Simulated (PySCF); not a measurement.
## Two-component Hartree-Fock for Bk⁵⁵⁺ (berkelium, charge +55)

Start: [Kr] 4d6; 4d3/2 filled at m_j = -3/2, -1/2, +1/2, +3/2; 4d5/2 filled at m_j = +3/2, +5/2. Calculated with PySCF 2.14 in an uncontracted even-tempered set (16 s from 8.9 bohr⁻², ratio 2.8; 14 p from 12 bohr⁻², ratio 2.8; 9 d from 12 bohr⁻², ratio 2.8; 3 f from 46 bohr⁻², ratio 3): generalised Hartree-Fock with the X2C-1e Hamiltonian and a Gaussian nucleus; one run each with spin-orbit coupling (SO) switched off, then screened by Boettger's factors.

| spinor shell | electrons | ε, spin-free (eV) | ε, screened SO (eV) | weight of nominal j (screened SO) | rms radius, screened SO (bohr) |
| --- | --- | --- | --- | --- | --- |
| 1s1/2 | 2 | -135392.1 | -135275.4 | 1.000 | 0.0140 |
| 2s1/2 | 2 | -28415.7 | -28375.6 | 1.000 | 0.0570 |
| 2p1/2 | 2 | -23772.5 | -27497.3 | 1.000 | 0.0475 |
| 2p3/2 | 4 | -23772.5 | -22496.9 | 1.000 | 0.0577 |
| 3s1/2 | 2 | -9502.4 | -9487.1 | 1.000 | 0.144 |
| 3p1/2 | 2 | -8200.2 | -9093.0 | 1.000 | 0.137 |
| 3p3/2 | 4 | -8200.2 | -7879.8 | 1.000 | 0.156 |
| 3d3/2 | 4 | -7150.7 | -7291.1 | 1.000 | 0.134 |
| 3d5/2 | 6 | -7150.7 | -7044.6 | 1.000 | 0.139 |
| 4s1/2 | 2 | -4304.1 | -4298.2 | 1.000 | 0.301 |
| 4p1/2 | 2 | -3831.1 | -4131.5 | 1.000 | 0.297 |
| 4p3/2 | 4 | -3831.1 | -3720.7 | 1.000 | 0.329 |
| 4d3/2 | 4 | -3432.8 | -3472.8 | 0.998 | 0.311 |
| 4d5/2 | 2 | -3432.8 | -3394.7 | 0.998 | 0.320 |

```json
{"quantity": "E (hartree)", "spin-free": "-29755.99014", "screened SO": "-29883.73417"}
{"quantity": "M_J", "spin-free": "4", "screened SO": "4"}
{"quantity": "⟨J²⟩", "spin-free": "20.000", "screened SO": "20.002"}
{"quantity": "⟨L²⟩", "spin-free": "6.000", "screened SO": "13.920"}
{"quantity": "⟨S²⟩", "spin-free": "6.000", "screened SO": "2.895"}
```

Each row is a mean over spinors that exchange with the open shell spreads, by up to 28.476 eV (4p3/2).

Breit and QED terms are absent; they matter most for the inner s and p1/2 levels.

Densities and radii are taken from the X2C orbitals without a picture-change correction, which distorts them close to the nucleus.

Without spin-orbit coupling the j labels of p, d and f shells carry no meaning; the spin-free column gives the mean over the occupied spinors of each nl shell.

Time and hardware: of two timed runs behind this, the shorter took 7.1 s of wall time and the longer 17 s, on one thread of Intel Xeon Platinum 8375C. The hosts were shared with other jobs, which can slow a run. Work shared with other runs, such as the integrals, isn't counted.
